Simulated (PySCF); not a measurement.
NICS in isomers of C7H8O.

NICS = −σ at a ghost point: NICS(0) at the centroid of the ring atoms, NICS(1) 1 Å to either side along the normal of their mean plane, zz for the tensor component along that normal. Level: GIAO PBE0/pcSseg-1 (PySCF, non-relativistic, gas phase) on the GFN2-xTB geometries, one conformer each. Atom numbers follow the mapped SMILES.

Question: Order these rings by mean NICS(1)zz, lowest (most negative) first (ppm).
A. ring C6–C7–C8 in `[CH:1]#[C:2][C:3](=[O:4])[CH2:5][CH:6]1[CH2:7][CH2:8]1`
B. ring C3–C4–C5–C6–C7–C8 in `[OH:1][CH2:2][c:3]1[cH:4][cH:5][cH:6][cH:7][cH:8]1`
C. ring C4–C5–C6–O7–C8 in `[CH3:1]/[CH:2]=[CH:3]\[c:4]1[cH:5][cH:6][o:7][cH:8]1`
D. ring C4–C5–C6–C8 in `[CH:1]#[C:2][CH2:3][CH:4]1[CH2:5][C:6](=[O:7])[CH2:8]1`

Answer: B (-29.2), C (-26.0), A (-22.4), D (1.0).

```
        SMILES                                               ring  NICS(0)  NICS(1)  NICS(1)zz  HOMA  rms pucker (Å)  ring atoms with four or more neighbours
    OCc1ccccc1   6-membered carbocycle; formal bonds all aromatic     -8.7    -11.5      -29.2  1.00            0.00                                        0
 C/C=C\c1ccoc1  5-membered ring with O; formal bonds all aromatic    -11.9    -10.2      -26.0  0.45            0.00                                        0
C#CC(=O)CC1CC1     3-membered carbocycle; formal bonds all single    -43.4     -8.4      -22.4     –            0.00                                        3
C#CCC1CC(=O)C1     4-membered carbocycle; formal bonds all single      8.1     -0.9        1.0     –            0.01                                        3
```

NICS(0) gives another order. The isotropic NICS(1) gives the same order. HOMA uses Krygowski's 1993 parameters; it is left out where a ring has a four-coordinate atom, a triple bond, no multiple bond or a kind of bond without parameters. NICS(1) and NICS(1)zz are means over the two faces.

Cost: 4 timed runs behind this (PBE0/pcSseg-1 NMR shielding; inputs of 16 atoms) took 19 to 39 s of wall time each, on one thread of Arm Neoverse N1 or Arm Neoverse V2 (where recorded). Some machines were shared, so the times are rough.
